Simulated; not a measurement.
Reactions of C2H8GeO2Si, SMILES `O[SiH](O)C=[CH][GeH3]`.

Computed with an electronic-structure code on PBE0-D4/def2-TZVP structures; ΔE is electronic, products minus reactants. CCSD(T)/CBS is the MP2 limit (def2-TZVPP, def2-QZVPP) plus CCSD(T) − MP2 in def2-TZVPP, frozen cores. This one scheme is used for every species, atoms too. Double bonds are as drawn, so ΔE can hold a change between cis and trans. Functionals use def2-TZVPP. No spin–orbit coupling; open shells (•) take unrestricted orbitals. Spin–orbit coupling would lower the free atoms: a little for C, O, Si; clearly for Ge. Bonds to Br, Ge are less sure, by a few kJ/mol each and by 10 to 20 or more in all where they break to atoms, as the def2 sets lack core-valence functions. Scalar relativity is left out up to krypton. One conformer a species, not always the lowest.

```
                                                                               reaction  CCSD(T)/CBS(def2) (eV)
      `O[SiH](O)/C=[CH]\[GeH3]` + `O[SiH](F)S` → `O[SiH](O)S[SiH](O)F` + `C=[CH][GeH3]`                   -0.83
    `O[SiH](O)/C=[CH]\[GeH3]` + `O[SiH2]CBr` → `O[SiH2]C[SiH](O)O` + `[GeH3]/[CH]=C\Br`                   -0.37
               `O[SiH](O)/C=[CH]\[GeH3]` + `OC(O)O` → `OC(O)[O][GeH3]` + `C=C[SiH](O)O`                       ?
                             `O[SiH](O)/C=[CH]\[GeH3]` → 2 C• + Ge• + 8 H• + 2 O• + Si•                   53.82
        `O[SiH](O)/C=[CH]\[GeH3]` + `[NH2][GeH3]` → `[GeH3][NH][GeH3]` + `C=C[SiH](O)O`                       ?
                   `O[SiH](O)/C=[CH]\[GeH3]` + silanol → `O[SiH2]/C=C\[SiH](O)O` + GeH₄                       ?
                     `O[SiH](O)/C=[CH]\[GeH3]` + `NBS` → `NB[S][GeH3]` + `C=C[SiH](O)O`                   -0.67
`O[SiH](O)/C=[CH]\[GeH3]` + `O[SiH](Cl)CF` → `O[SiH](O)C[SiH](O)Cl` + `F/C=[CH]/[GeH3]`                   -0.94
                                 `O[SiH](O)/C=[CH]\[GeH3]` + H₂ → `C=C[SiH](O)O` + GeH₄                   -0.40
          `O[SiH](O)/C=[CH]\[GeH3]` + `O[SiH2]F` → `O[SiH](O)O[SiH2]F` + `C=[CH][GeH3]`                   -1.40
```

(1) Fill in the missing values. (Estimate.)

Largest T1 diagnostic: 0.012, for `NBS`.

Results:

(1) The program gave: `O[SiH](O)/C=[CH]\[GeH3]` + `OC(O)O` → `OC(O)[O][GeH3]` + `C=C[SiH](O)O`: -0.47 eV; `O[SiH](O)/C=[CH]\[GeH3]` + `[NH2][GeH3]` → `[GeH3][NH][GeH3]` + `C=C[SiH](O)O`: -0.29 eV; `O[SiH](O)/C=[CH]\[GeH3]` + silanol → `O[SiH2]/C=C\[SiH](O)O` + GeH₄: -0.25 eV.

Wall-clock times of runs on species here (2 to 15 atoms): PBE0-D4/def2-TZVPP single point (23 runs), 0.05 to 9.5 s each on 2 to 4 threads, plus one NVIDIA H100 GPU for 5 of the runs; CCSD(T)/def2-QZVPP single point (2 runs), 0.15 to 33 s each on 2 threads; PBE0-D4/def2-TZVP relaxation (23 runs), 0.15 to 84 s each on 2 to 4 threads, plus one NVIDIA H100 GPU for 5 of the runs; PBE0-D4/def2-TZVP vibrational analysis (14 runs), 0.15 s to 2.1 min each on 2 to 4 threads. They ran on various AMD EPYC, Arm Neoverse and Intel Xeon processors (where recorded). Some hosts and some GPUs were shared, and the program was a development build.
